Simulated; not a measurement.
Results of a calculation; reference values are marked as such.
Species: Bk III. Configuration: [Xe] 4f14 5d10 5f9.25 6s1.75 6p6 (fractional occupations, a model configuration).

Code: a radial shooting solver on a logarithmic mesh with Libxc functionals. Model: Dirac Kohn-Sham, PBE, spin-unpolarised, spherical densities, finite nucleus; open shells fill j = l - 1/2 first; Fermi nuclear charge, rms radius 5.82 fm (estimated from 0.836 A^(1/3) + 0.57 fm).

Energy parts (hartree):
total: -32198.0385
kinetic: 40597.0424
electron-nucleus: -84143.3041
Hartree: 11876.6851
exchange-correlation: -528.4619

Orbitals (lengths in bohr, moments of r in powers of bohr):
orbital  occ.  eigenvalue (hartree)      <r^2>      <r>  small-component weight
1s1/2       2             -4840.340  0.0002249  0.01261                1.44e-01
2s1/2       2             -923.0427   0.003282  0.05203                3.44e-02
2p1/2       2             -892.9249   0.002229  0.04177                3.46e-02
2p3/2       4             -709.3200   0.003388  0.05270                2.86e-02
3s1/2       2             -237.2477    0.02127   0.1358                1.19e-02
3p1/2       2             -223.2306    0.01897   0.1271                1.19e-02
3p3/2       4             -180.3407    0.02503   0.1467                1.01e-02
3d3/2       4             -158.1018    0.01865   0.1260                9.99e-03
3d5/2       6             -149.6730    0.02024   0.1317                9.56e-03
4s1/2       2             -62.60678    0.09752   0.2937                4.41e-03
4p1/2       2             -56.12939    0.09651   0.2909                4.31e-03
4p3/2       4             -44.65148     0.1228   0.3287                3.62e-03
4d3/2       4             -34.35187     0.1205   0.3234                3.41e-03
4d5/2       6             -32.28129     0.1286   0.3344                3.25e-03
4f5/2       6             -18.71528     0.1186   0.3190                2.91e-03
4f7/2       8             -18.15200     0.1224   0.3243                2.84e-03
5s1/2       2             -14.55145     0.4057   0.6022                1.49e-03
5p1/2       2             -11.92696     0.4349   0.6222                1.39e-03
5p3/2       4              -9.04449     0.5542   0.7026                1.14e-03
5d3/2       4              -5.19041     0.6823   0.7749                9.29e-04
5d5/2       6              -4.76197     0.7327   0.8030                8.74e-04
6s1/2    1.75              -2.49536      1.991    1.334                3.56e-04
6p1/2       2              -1.72877      2.498    1.490                2.83e-04
6p3/2       4              -1.28322      3.452    1.750                2.02e-04
5f5/2       6              -0.66128      1.825    1.213                4.27e-04
5f7/2    3.25              -0.60793      1.976    1.258                4.03e-04
7s1/2       0              -0.55699      12.54    3.356                5.58e-05
6d3/2       0              -0.49961      8.043    2.639                8.26e-05
6d5/2       0              -0.47275      8.842    2.769                7.41e-05
7p1/2       0              -0.40690      17.59    3.972                4.03e-05
7p3/2       0              -0.35022      22.46    4.489                3.35e-05

The highest occupied level is 5f7/2 at -16.543 eV. The density falls to 0.001 e/bohr^3 at r = 3.64 bohr. The electron density at the nucleus is 9.452e+06 e/bohr^3.

Time and hardware: the run behind this took 0.24 s of wall time on one thread (processor not recorded).
